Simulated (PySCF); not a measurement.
# Finite-field polarisability of C⁻ (carbon, charge -1)

[He] 2s2 2p3, high-spin 4S determinant. All numbers are calculated (PySCF 2.14, no relativity, point nucleus, in def2-QZVPPD). Frozen: 1s2. Energy changes in a uniform field (μhartree):

```
axis  F (au)        HF       MP2      CCSD   CCSD(T)
   x  0.0024  -101.311  -109.420  -111.228  -114.055
   x  0.0048  -405.711  -438.016  -445.302  -456.588
```

(1) Derive α along x at CCSD(T) from the two fields.

(2) And the mean polarisability at each level?

The polarisability of an anion needs two sets of diffuse s and p functions; this basis lacks them, so these values show the method and not the converged property.

Results:

(1) With ΔE = −αF²/2 − γF⁴/24, α = −(16 ΔE(F) − ΔE(2F))/(6F²) = 39.59 bohr³.

(2) HF 35.16, MP2 37.98, CCSD 38.61, CCSD(T) 39.59 bohr³.
